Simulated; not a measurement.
All-electron atom: F2+ in 1s1 2s2 2p3 3s1 (not the ground configuration). Calculated with a radial shooting solver on a logarithmic mesh with Libxc functionals: scalar-relativistic Kohn-Sham, r2SCAN, spin-polarised, spherical densities, finite nucleus; open shells are filled with parallel spins first; meta-GGA in the generalised Kohn-Sham scheme; Fermi nuclear charge, rms radius 2.8976 fm.

Unscreened Slater integrals over Kohn-Sham orbitals (eV). They are taken over the spin-up orbitals.

F0(3s,3s): 9.4763
F0(3s,2p): 12.416
G1(3s,2p): 0.93446
F0(3s,2s): 12.294
G0(3s,2s): 0.75079
F0(3s,1s): 13.565
G0(3s,1s): 0.39776
F0(2p,2p): 33.458
F2(2p,2p): 15.580
F0(2p,2s): 31.486
G1(2p,2s): 18.570
F0(2p,1s): 46.538
G1(2p,1s): 6.9596
F0(2s,2s): 30.185
F0(2s,1s): 42.531
G0(2s,1s): 3.6303
F0(1s,1s): 150.99

Derived for the open shells (J is the average intra-shell exchange parameter used in DFT+U). 2p: J = F2/5 = 3.116 eV.

Run time: the run behind this took 0.35 s (wall time) on one thread (processor not recorded).
